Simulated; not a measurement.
## Molecular dynamics of Si₁₆H₄F₃

Input:

```yaml
accuracy: low
crystal:
  lattice:
    - [7.67918, 0.0, 0.0]
    - [3.83959, 6.650365, 0.0]
    - [0.0, 0.0, 19.128765]
  atoms:
    - { symbol: H, position: [0.16666667, 0.16666667, 0.0522773] }
    - { symbol: H, position: [0.66666667, 0.16666667, 0.0522773] }
    - { symbol: H, position: [0.16666667, 0.66666666, 0.0522773] }
    - { symbol: H, position: [0.66666667, 0.66666666, 0.0522773] }
    - { symbol: Si, position: [0.16666667, 0.16666667, 0.1306932] }
    - { symbol: Si, position: [0.66666667, 0.16666667, 0.1306932] }
    - { symbol: Si, position: [0.16666667, 0.66666666, 0.1306932] }
    - { symbol: Si, position: [0.66666667, 0.66666666, 0.1306932] }
    - { symbol: Si, position: [-0.16690313, 0.33380626, 0.16920712] }
    - { symbol: Si, position: [0.33333334, 0.33333333, 0.16908394] }
    - { symbol: Si, position: [-0.16690313, 0.83309686, 0.16920712] }
    - { symbol: Si, position: [0.33380627, 0.83309686, 0.16920712] }
    - { symbol: Si, position: [-0.16709107, 0.33418213, 0.29141471] }
    - { symbol: Si, position: [0.33333334, 0.33333333, 0.29127083] }
    - { symbol: Si, position: [-0.16709106, 0.83290893, 0.29141471] }
    - { symbol: Si, position: [0.33418214, 0.83290893, 0.29141471] }
    - { symbol: Si, position: [0.0, 0.0, 0.32243438] }
    - { symbol: Si, position: [0.49958996, 0.00082009, 0.33000827] }
    - { symbol: Si, position: [0.00082009, 0.49958995, 0.33000827] }
    - { symbol: Si, position: [0.49958996, 0.49958995, 0.33000827] }
    - { symbol: F, position: [0.49823568, 0.00352864, 0.41395057] }
    - { symbol: F, position: [0.00352864, 0.49823568, 0.41395057] }
    - { symbol: F, position: [0.49823568, 0.49823568, 0.41395057] }
basis:
  ecutwfc: 420.0
kpoints:
  mp_grid: { grid: [2, 2, 1] }
hamiltonian:
  xc: lda
  pseudopotentials: { kind: paw, paw: { folder: soft_1 } }
scf:
  occupations: { method: fermi_dirac, width: 0.05 }
  lower_state_search: "off"
md:
  timestep: 0.5
  n_steps: 50
  ensemble: nvt_langevin
  temperature: 900.0
  initial_velocities: maxwell_boltzmann
  seed: 658318
  friction: 0.02
  constraints: [{ sites: [0, 1, 2, 3, 4, 5, 6, 7] }]
```

Command:

```bash
$ dft run input.yaml --threads 1 --pin off --max-ram 3072MiB --backend cpu --events-out ev --progress --plain --runs-dir out
```

It starts from a relaxed structure.

Output, in part (step lines):

```
md step     0: t =     0.00 fs  T =   900.0 K  F+E_penalty+E_count = -12180.67175797 eV  E_kin = 1.745010 eV  (16 SCF iters)
md step     1: t =     0.50 fs  T =   919.0 K  F+E_penalty+E_count = -12180.66944120 eV  E_kin = 1.781903 eV  (11 SCF iters)
md step     2: t =     1.00 fs  T =   925.6 K  F+E_penalty+E_count = -12180.66209847 eV  E_kin = 1.794649 eV  (11 SCF iters)
md step     3: t =     1.50 fs  T =   892.2 K  F+E_penalty+E_count = -12180.65032163 eV  E_kin = 1.729882 eV  (11 SCF iters)
md step     4: t =     2.00 fs  T =   878.6 K  F+E_penalty+E_count = -12180.63481315 eV  E_kin = 1.703505 eV  (11 SCF iters)
md step     5: t =     2.50 fs  T =   888.6 K  F+E_penalty+E_count = -12180.61558375 eV  E_kin = 1.722967 eV  (4 SCF iters)
md step     6: t =     3.00 fs  T =   867.4 K  F+E_penalty+E_count = -12180.59251333 eV  E_kin = 1.681806 eV  (5 SCF iters)
md step     7: t =     3.50 fs  T =   853.4 K  F+E_penalty+E_count = -12180.56617311 eV  E_kin = 1.654693 eV  (4 SCF iters)
md step     8: t =     4.00 fs  T =   819.5 K  F+E_penalty+E_count = -12180.53683589 eV  E_kin = 1.588942 eV  (5 SCF iters)
md step     9: t =     4.50 fs  T =   794.6 K  F+E_penalty+E_count = -12180.50504350 eV  E_kin = 1.540666 eV  (5 SCF iters)
md step    10: t =     5.00 fs  T =   748.5 K  F+E_penalty+E_count = -12180.47112148 eV  E_kin = 1.451315 eV  (11 SCF iters)
md step    11: t =     5.50 fs  T =   729.7 K  F+E_penalty+E_count = -12180.43428735 eV  E_kin = 1.414816 eV  (5 SCF iters)
md step    12: t =     6.00 fs  T =   672.9 K  F+E_penalty+E_count = -12180.39451315 eV  E_kin = 1.304637 eV  (4 SCF iters)
md step    13: t =     6.50 fs  T =   647.0 K  F+E_penalty+E_count = -12180.35256658 eV  E_kin = 1.254421 eV  (5 SCF iters)
md step    14: t =     7.00 fs  T =   670.8 K  F+E_penalty+E_count = -12180.30833232 eV  E_kin = 1.300526 eV  (7 SCF iters)
md step    15: t =     7.50 fs  T =   684.5 K  F+E_penalty+E_count = -12180.26153586 eV  E_kin = 1.327172 eV  (6 SCF iters)
md step    16: t =     8.00 fs  T =   650.5 K  F+E_penalty+E_count = -12180.21339979 eV  E_kin = 1.261286 eV  (7 SCF iters)
md step    17: t =     8.50 fs  T =   607.2 K  F+E_penalty+E_count = -12180.16591816 eV  E_kin = 1.177276 eV  (6 SCF iters)
md step    18: t =     9.00 fs  T =   573.3 K  F+E_penalty+E_count = -12180.12067874 eV  E_kin = 1.111496 eV  (6 SCF iters)
md step    19: t =     9.50 fs  T =   579.2 K  F+E_penalty+E_count = -12180.07653350 eV  E_kin = 1.123081 eV  (7 SCF iters)
md step    20: t =    10.00 fs  T =   566.7 K  F+E_penalty+E_count = -12180.03163580 eV  E_kin = 1.098771 eV  (10 SCF iters)
md step    21: t =    10.50 fs  T =   496.6 K  F+E_penalty+E_count = -12179.98934891 eV  E_kin = 0.962859 eV  (5 SCF iters)
md step    22: t =    11.00 fs  T =   521.4 K  F+E_penalty+E_count = -12179.95127948 eV  E_kin = 1.011013 eV  (6 SCF iters)
md step    23: t =    11.50 fs  T =   534.6 K  F+E_penalty+E_count = -12179.91552934 eV  E_kin = 1.036509 eV  (5 SCF iters)
md step    24: t =    12.00 fs  T =   543.5 K  F+E_penalty+E_count = -12179.88041646 eV  E_kin = 1.053737 eV  (7 SCF iters)
md step    25: t =    12.50 fs  T =   571.7 K  F+E_penalty+E_count = -12179.84590983 eV  E_kin = 1.108382 eV  (7 SCF iters)
md step    26: t =    13.00 fs  T =   589.1 K  F+E_penalty+E_count = -12179.81256321 eV  E_kin = 1.142226 eV  (5 SCF iters)
md step    27: t =    13.50 fs  T =   602.4 K  F+E_penalty+E_count = -12179.78327969 eV  E_kin = 1.168005 eV  (5 SCF iters)
md step    28: t =    14.00 fs  T =   545.5 K  F+E_penalty+E_count = -12179.75913039 eV  E_kin = 1.057598 eV  (6 SCF iters)
md step    29: t =    14.50 fs  T =   544.5 K  F+E_penalty+E_count = -12179.73692335 eV  E_kin = 1.055721 eV  (5 SCF iters)
md step    30: t =    15.00 fs  T =   497.3 K  F+E_penalty+E_count = -12179.71689402 eV  E_kin = 0.964233 eV  (10 SCF iters)
md step    31: t =    15.50 fs  T =   507.8 K  F+E_penalty+E_count = -12179.69839975 eV  E_kin = 0.984557 eV  (5 SCF iters)
md step    32: t =    16.00 fs  T =   499.6 K  F+E_penalty+E_count = -12179.67907511 eV  E_kin = 0.968640 eV  (5 SCF iters)
md step    33: t =    16.50 fs  T =   478.9 K  F+E_penalty+E_count = -12179.66144252 eV  E_kin = 0.928547 eV  (8 SCF iters)
md step    34: t =    17.00 fs  T =   517.5 K  F+E_penalty+E_count = -12179.64503305 eV  E_kin = 1.003306 eV  (6 SCF iters)
md step    35: t =    17.50 fs  T =   529.7 K  F+E_penalty+E_count = -12179.62813677 eV  E_kin = 1.027089 eV  (6 SCF iters)
md step    36: t =    18.00 fs  T =   496.8 K  F+E_penalty+E_count = -12179.61324686 eV  E_kin = 0.963193 eV  (5 SCF iters)
md step    37: t =    18.50 fs  T =   509.8 K  F+E_penalty+E_count = -12179.59949978 eV  E_kin = 0.988377 eV  (4 SCF iters)
md step    38: t =    19.00 fs  T =   503.1 K  F+E_penalty+E_count = -12179.58833502 eV  E_kin = 0.975375 eV  (5 SCF iters)
md step    39: t =    19.50 fs  T =   454.7 K  F+E_penalty+E_count = -12179.58263748 eV  E_kin = 0.881579 eV  (7 SCF iters)
md step    40: t =    20.00 fs  T =   465.1 K  F+E_penalty+E_count = -12179.58012541 eV  E_kin = 0.901714 eV  (10 SCF iters)
md step    41: t =    20.50 fs  T =   454.0 K  F+E_penalty+E_count = -12179.57904784 eV  E_kin = 0.880205 eV  (5 SCF iters)
md step    42: t =    21.00 fs  T =   479.2 K  F+E_penalty+E_count = -12179.58031144 eV  E_kin = 0.929077 eV  (5 SCF iters)
md step    43: t =    21.50 fs  T =   522.6 K  F+E_penalty+E_count = -12179.58429891 eV  E_kin = 1.013311 eV  (5 SCF iters)
md step    44: t =    22.00 fs  T =   550.9 K  F+E_penalty+E_count = -12179.59066152 eV  E_kin = 1.068093 eV  (5 SCF iters)
md step    45: t =    22.50 fs  T =   534.9 K  F+E_penalty+E_count = -12179.59811247 eV  E_kin = 1.037215 eV  (6 SCF iters)
md step    46: t =    23.00 fs  T =   563.8 K  F+E_penalty+E_count = -12179.60472450 eV  E_kin = 1.093224 eV  (6 SCF iters)
md step    47: t =    23.50 fs  T =   617.6 K  F+E_penalty+E_count = -12179.61104970 eV  E_kin = 1.197428 eV  (6 SCF iters)
md step    48: t =    24.00 fs  T =   623.6 K  F+E_penalty+E_count = -12179.61923639 eV  E_kin = 1.209087 eV  (5 SCF iters)
md step    49: t =    24.50 fs  T =   653.9 K  F+E_penalty+E_count = -12179.63160940 eV  E_kin = 1.267791 eV  (6 SCF iters)
md step    50: t =    25.00 fs  T =   664.4 K  F+E_penalty+E_count = -12179.64445339 eV  E_kin = 1.288182 eV  (10 SCF iters)
```

The run went to its last step. The mean temperature of the second half is 40 % below the set value. A run of 0.025 ps of so small a system gives no equilibrium averages. Limits of this set-up: coarse k mesh, thin slab, slab without dipole correction, odd electron count without spin, PAW files made for another functional, a typed lattice constant that wasn't relaxed here, low accuracy level.

Mean squared displacements from the first frame to the last: H 0.00 Å², Si 0.01 Å², F 0.04 Å².

Last frame:

```xyz
23
Lattice="7.6792 0.0000 0.0000 3.8396 6.6504 0.0000 0.0000 0.0000 19.1288" Properties=species:S:1:pos:R:3
H 1.920 1.108 1.000
H 5.759 1.108 1.000
H 3.840 4.434 1.000
H 7.679 4.434 1.000
Si 1.920 1.108 2.500
Si 5.759 1.108 2.500
Si 3.840 4.434 2.500
Si 7.679 4.434 2.500
Si 0.031 2.354 3.154
Si 3.885 2.189 3.290
Si 1.959 5.489 3.161
Si 5.830 5.597 3.342
Si 0.048 2.258 5.629
Si 3.961 2.041 5.541
Si 1.949 5.600 5.577
Si 5.694 5.484 5.620
Si -0.013 0.076 6.288
Si 3.778 -0.105 6.298
Si 2.041 3.393 6.320
Si 5.772 3.423 6.505
F 3.801 0.196 7.876
F 1.884 3.331 7.909
F 5.570 3.420 8.127
```

Time of the run: 18 min on 1 thread of Intel(R) Xeon(R) Processor @ 2.50GHz (Skylake/Cascade Lake), with other jobs on the host, peak memory 1 GiB.
